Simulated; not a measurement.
The numbers below are computed, except where a source is named.
Exchange energies: the exact (Fock) value of the Kohn-Sham orbitals and density-functional approximations, as 100 (|E| - |E exact|)/|E exact|, negative where the magnitude is too small. Species: Pa26+ [Kr] 4d10 4f14 5s2 5p3; Tc2+ [Kr] 4d5. Level of theory: non-relativistic Kohn-Sham, exchange-only PBE, spin-polarised, spherical densities, point nucleus (a radial shooting solver on a logarithmic mesh with Libxc functionals). Every spin shell is full or empty, so the densities are truly spherical. Functionals are evaluated on that one density, not self-consistently.

\begin{tabular}{lrr}
functional & Pa26+ & Tc2+ \\ \hline
exact (hartree) & -399.057 & -123.996 \\
LDA & -3.82 & -5.19 \\
PBEsol & -1.81 & -2.41 \\
revPBE & -0.28 & -0.28 \\
RPBE & -0.24 & -0.22 \\
PW91 & -0.01 & -0.02 \\
AM05 & -3.59 & -4.80 \\
SOGGA & -1.82 & -2.42 \\
B86b & -0.04 & 0.00 \\
TPSS & -0.48 & -0.23 \\
MS2 & -0.72 & -0.53 \\
Tao-Mo & -0.88 & -0.77 \\
TASK & -1.78 & -2.32 \\
MVS & +0.01 & +0.05 \\
\end{tabular}

Cost: of two timed runs behind this, the shorter needed 0.27 s of wall time and the longer 0.34 s, on one thread (processor not recorded).
